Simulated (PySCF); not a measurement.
## Substituent effects on chemical shifts

Parent skeleton `[CH2:1]=[CH:2][CH2:3][CH3:4]`; one hydrogen on atom 4 is replaced by X. Hydrogens on one atom are averaged.

PySCF 2.14 calculation with NMR shieldings at PBE0/pcSseg-1/GIAO and geometry from GFN2-xTB; non-relativistic Hamiltonian, single conformer, in vacuum, one averaged value for each set of equivalent atoms.

Chemical shifts δ = σref − σ; TMS for $^{13}$C (σref 186.93), $^{1}$H (σref 31.72), all at this level.

Parent (X = H): C1 120.2, C2 150.2, C3 34.1, C4 17.4, H(C1) 5.29, H(C2) 6.15, H(C3) 2.13, H(C4) 1.06 ppm. Effects are Δδ = δ(X) − δ(H), positive for deshielding.

Four derivatives gave (Δδ, ppm):
```
compound    C1    C2    C3     C4  H(C1)  H(C2)  H(C3)  H(C4)
       1  +0.3  -1.6  +7.9  +19.4  +0.02  +0.05  -0.03  +0.30
       2  +3.2  -5.7  +5.1  +55.4  +0.19  +0.42  +0.34  +3.16
       3  +3.5  -5.1  -0.6  +22.4  +0.19  -0.10  +0.30  +1.01
       4  +4.2  -4.7  +7.6  +24.1  +0.23  +0.18  +0.05  +2.54
```

Their substituents are CF3, NHCHO, OCF3, allyl. Which is which?

Answers

1: X = allyl (C=CCCCC=C); 2: X = OCF3 (C=CCCOC(F)(F)F); 3: X = CF3 (C=CCCC(F)(F)F); 4: X = NHCHO (C=CCCNC=O).

Run times: 5 timed runs behind this (PBE0/pcSseg-1 NMR shielding; inputs of 12 to 19 atoms) took 5.2 to 43 s of wall time each (median 23 s), on one thread of Arm Neoverse V1 or Arm Neoverse V2 (where recorded). Some hosts were shared with other jobs.
